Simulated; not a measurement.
Reactions of C₂H₇NSi₂, SMILES `[SiH3]C1=CN1[SiH3]`.

Calculated with an electronic-structure code (gas phase, PBE0-D4/def2-TZVP geometries, no zero-point term in ΔE). CCSD(T)/CBS is the MP2 limit (def2-TZVPP, def2-QZVPP) plus CCSD(T) − MP2 in def2-TZVPP, frozen cores. This one scheme is used for every species. Functionals use def2-TZVPP. def2 core potentials past Kr. For In outer-core shells are correlated without core-valence functions, which leaves a few kJ/mol of doubt a bond. One conformer a species, not always the lowest.

```tsv
reaction	CCSD(T)/CBS(def2) (kJ/mol)
`[SiH3]C1=CN1[SiH3]` + `OB(S)S` → `[SiH3]OB(S)S` + `[SiH3]C1=CN1`	?
`[SiH3]C1=CN1[SiH3]` + `[OH][Al]([SH])[Cl]` → `[SiH3][O][Al]([SH])[Cl]` + `[SiH3]C1=CN1`	-82
`[SiH3]C1=CN1[SiH3]` + `[OH][AlH][SiH3]` → `[SiH3][O][AlH][SiH3]` + `[SiH3]C1=CN1`	-82
`[SiH3]C1=CN1[SiH3]` + `NBO` → `NBO[SiH3]` + `[SiH3]C1=CN1`	?
`[SiH3]C1=CN1[SiH3]` + `O[Si]F` → `F[Si]O[SiH3]` + `[SiH3]C1=CN1`	-72
`[SiH3]C1=CN1[SiH3]` + `[NH2][InH][OH]` → `[OH][InH][NH][SiH3]` + `[SiH3]C1=CN1`	-36
```

**Question.** Fill in the missing values. (Estimate.)

**Answer.** Computed: `[SiH3]C1=CN1[SiH3]` + `OB(S)S` → `[SiH3]OB(S)S` + `[SiH3]C1=CN1`: -64.1 kJ/mol; `[SiH3]C1=CN1[SiH3]` + `NBO` → `NBO[SiH3]` + `[SiH3]C1=CN1`: -63.4 kJ/mol.

Largest T1 diagnostic: 0.016, for `[NH2][InH][OH]`.

Wall-clock times of runs on species here (4 to 12 atoms): PBE0-D4/def2-TZVPP single point (14 runs), 0.9 to 7.5 s each; PBE0-D4/def2-TZVP vibrational analysis (10 runs), 25 s to 2.3 min each. They ran on 2 to 4 threads of various AMD EPYC, Arm Neoverse and Intel Xeon processors (where recorded). Some hosts were shared, so the times are rough. The program was a development build.
